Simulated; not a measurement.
Results of a calculation; reference values are marked as such.
All-electron atom: Th XI in [Xe] 4f14 5d10 6s1 6p1 (not the ground configuration). Code: a radial shooting solver on a logarithmic mesh with Libxc functionals. Model: scalar-relativistic Kohn-Sham, LDA (Slater exchange, Perdew-Wang correlation), spin-polarised, spherical densities, finite nucleus; open shells are filled with parallel spins first (spin-orbit coupling, left out, can overturn this in heavy ions); Fermi nuclear charge, rms radius 5.7848 fm.

Normalised radial functions P(r) = r R(r), r in bohr:

r,5s down,6s down
0.001142,0.1493,0.0760
0.001759,0.1929,0.0981
0.002709,0.2386,0.1214
0.004173,0.2746,0.1397
0.006428,0.2766,0.1407
0.009901,0.2067,0.1050
0.01525,0.0279,0.0139
0.02349,-0.2396,-0.1222
0.03618,-0.4240,-0.2154
0.05618,-0.2044,-0.1021
0.08654,0.4063,0.2087
0.1333,0.4976,0.2456
0.2053,-0.4976,-0.2664
0.3163,-0.6611,-0.2842
0.4872,0.9109,0.5200
0.7504,1.3722,0.2001
1.156,0.4620,-0.9432
1.78,0.0375,-0.7581
2.743,0.0004,-0.1288
4.224,0.0000,-0.0032

5s down: eigenvalue -412.18 eV, 4 radial nodes at r = 0.0160, 0.0657, 0.170, 0.387 bohr, <r> = 0.694 bohr, 90 % of the charge inside 0.980 bohr. 6s down (empty): eigenvalue -161.54 eV, 5 radial nodes at r = 0.0160, 0.0655, 0.168, 0.371, 0.805 bohr, <r> = 1.40 bohr, 90 % of the charge inside 1.95 bohr.

Cost: the run behind this took 0.36 s on one thread (processor not recorded).
